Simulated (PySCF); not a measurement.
Isomers of CH7NSi2. Isolated molecules, 0 K electronic values unless said otherwise. One relaxed conformer stands for each flexible species; it need not be the lowest. Strings in code marks are SMILES.

The numbers are results of PySCF with PBE-D3(BJ)/def2-TZVP, not measurements. Excitations are Tamm–Dancoff values on a coarser integration grid. The basis has no diffuse functions, so Rydberg states are missing or too high.

| species | S1–T1 gap (TDA) (eV) | S1 excitation (TDA) (eV) | HOMO–LUMO gap (eV) | S1 oscillator strength |
|---|---|---|---|---|
| `[SiH](=[SiH]\N)/C` | 2.00 | … | … | … |
| `C/[SiH]=[SiH]\N` | 1.94 | 3.55 | 2.31 | 0.020 |
| `[SiH3][SiH2]N=C` (C–N–Si–Si torsion 114°) | 0.61 | 3.93 | 3.68 | … |
| `N(/[SiH3])=C\[SiH3]` | 0.69 | 3.41 | 3.10 | 0.002 |
| `[SiH3]/C=N\[SiH3]` | 0.65 | … | 2.88 | 0.000 |
| `C=[Si](N)[SiH3]` | 1.29 | … | 3.23 | 0.000 |

Task: Some entries are withheld; supply them.

Result: 
- `[SiH](=[SiH]\N)/C`, S1 excitation (TDA) (eV): 3.56
- `[SiH](=[SiH]\N)/C`, HOMO–LUMO gap (eV): 2.26
- `[SiH](=[SiH]\N)/C`, S1 oscillator strength: 0.014
- `[SiH3][SiH2]N=C` (C–N–Si–Si torsion 114°), S1 oscillator strength: 0.000
- `[SiH3]/C=N\[SiH3]`, S1 excitation (TDA) (eV): 3.16
- `C=[Si](N)[SiH3]`, S1 excitation (TDA) (eV): 3.91
